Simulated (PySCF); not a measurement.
Related species of one series. The calculation used core-valence-separated Tamm–Dancoff BHandHLYP/aug-pcX-1 (pcseg-1 on H) in PySCF, non-relativistic, gas phase, PBE0-D3(BJ)/def2-SVP geometry. The energies are unshifted. One conformer each. Roots within 0.03 eV on the same or equivalent atoms are summed; «strongest» means within the roots computed.

Problem. Order them by the first intense line (a tenth or more of the edge's strongest) of the fluorine K edge, lowest first.
A. `[O+:1]#[C:2][CH2:3][O:4][CH:5]([F:6])[F:7]`
B. `[O+:1]#[C:2][CH2:3][CH:4]([F:5])[F:6]`
C. `[O+:1]#[C:2][CH2:3][B:4]([F:5])[F:6]`

Solution. A (684.46 eV), B (684.68 eV), C (684.85 eV).

```tsv
SMILES	E (eV)	f	core hole on	site	polarised	strongest line (eV)	its f
[O+]#CCOC(F)F	684.46	0.004	F6	fluorine of a CF2 group	–	687.45	0.024
[O+]#CCC(F)F	684.68	0.009	F6	fluorine of a CF2 group	–	686.85	0.038
[O+]#CCB(F)F	684.85	0.019	F6	boron-bound fluorine	–	684.91	0.020
```

The range is 0.39 eV.

Problem. Order them by the first intense line (a tenth or more of the edge's strongest) of the oxygen K edge, lowest first.
A. `[CH3:1][O:2][CH2:3][C:4]#[O+:5]`
B. `[O+:1]#[C:2][CH2:3][O:4][CH:5]([F:6])[F:7]`
C. `[CH2:1]=[CH:2][CH2:3][CH2:4][C:5]#[O+:6]`

Solution. A (530.92 eV), B (531.42 eV), C (531.70 eV).

```tsv
SMILES	E (eV)	f	core hole on	site	polarised	strongest line (eV)	its f
COCC#[O+]	530.92	0.021	O2	ether oxygen	–	531.43	0.050
[O+]#CCOC(F)F	531.42	0.051	O1	oxygen bonded to C	across the triple bond (1s→π*)	531.42	0.051
C=CCCC#[O+]	531.70	0.049	O6	oxygen bonded to C	across the triple bond (1s→π*)	531.73	0.049
```

The range is 0.78 eV.

Time and hardware: 5 timed runs behind this (inputs of 8 to 13 atoms) took 14 to 50 s of wall time each (median 35 s), on one thread of Arm Neoverse N1 (where recorded). Some hosts were shared, so the times are rough.
